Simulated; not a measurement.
Program: an electronic-structure code.

Input file:

```yaml
crystal:
  periodic: [false, false, false]
  atoms:
    - { symbol: C, position_ang: [-2.649262, -0.457679, -0.508349] }
    - { symbol: Al, position_ang: [-1.182445, -1.44042, 0.197814] }
    - { symbol: "N", position_ang: [0.43032, -0.820656, 0.005417] }
    - { symbol: Si, position_ang: [1.805502, -1.628596, 0.707438] }
    - { symbol: Si, position_ang: [0.762183, 0.653285, -0.882048] }
    - { symbol: Si, position_ang: [0.649587, 2.534379, 0.360787] }
    - { symbol: H, position_ang: [-2.80795, -0.671935, -1.56459] }
    - { symbol: H, position_ang: [-3.580323, -0.701528, -0.000655] }
    - { symbol: H, position_ang: [-2.518205, 0.619847, -0.429031] }
    - { symbol: H, position_ang: [-1.352291, -2.727359, 0.914741] }
    - { symbol: H, position_ang: [2.742802, -2.045956, -0.296829] }
    - { symbol: H, position_ang: [2.515489, -0.765801, 1.609904] }
    - { symbol: H, position_ang: [1.372567, -2.783547, 1.435514] }
    - { symbol: H, position_ang: [-0.16549, 0.76606, -1.971725] }
    - { symbol: H, position_ang: [2.074207, 0.566193, -1.461261] }
    - { symbol: H, position_ang: [0.866837, 3.69453, -0.451015] }
    - { symbol: H, position_ang: [1.632235, 2.544963, 1.402843] }
    - { symbol: H, position_ang: [-0.633363, 2.675522, 0.982644] }
basis:
  gaussian: { orbitals: STO-3G }
hamiltonian:
  xc: { name: BHLYP }
md:
  timestep: 0.5
  n_steps: 25
  ensemble: nve
  temperature: 1000.0
  initial_velocities: maxwell_boltzmann
  seed: 397395
  friction: 0.001
  temperature_schedule: [{ n_steps: 10, end_temperature: 100.0 }]
```

Command:

```bash
$ dft run input.yaml --threads 1 --pin off --max-ram 2048MiB --backend cpu --events-out ev --progress --plain --runs-dir out
```

What does the program answer?

The input was rejected before any iteration.

```
Error: invalid value for `md.friction`: only applies to ensemble: nvt_langevin or npt_langevin — drop it or switch ensemble
```

Run time: the BHLYP/STO-3G dynamics run behind this (18 atoms in its input) lasted 0.02 s of wall time on one thread of Arm Neoverse V2. The host was shared, and the program was a development build.
